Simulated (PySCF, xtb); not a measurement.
W(O)(NH)(NH2)(Me) (CH6N2OW), SMILES [NH]=[W]([NH2])(=[O])[CH3], multiplicity 1. Other conformers were not sampled.

Harmonic wavenumbers (cm⁻¹) from xtb with GFN2-xTB at its own minimum, in rising order: 63, 152, 163, 175, 184, 232, 326, 437, 457, 491, 559, 574, 581, 615, 633, 830, 885, 1276, 1472, 1478, 1485, 2860, 2866, 2897, 3234, 3277, 3294.

Problem. What does PBE-D3(BJ)/def2-SVP (PySCF 2.14.0) give at its own minimum? (The exact figures need the calculation; the answer reports its results.)

Solution. 172, 188, 197, 203, 219, 269, 399, 509, 531, 544, 623, 632, 647, 678, 706, 937, 975, 1163, 1359, 1364, 1466, 2962, 3065, 3075, 3460, 3508, 3558. Paired by order, the mean absolute difference is 98 cm⁻¹ and the zero-point energies are 45.0 and 47.8 kcal/mol.
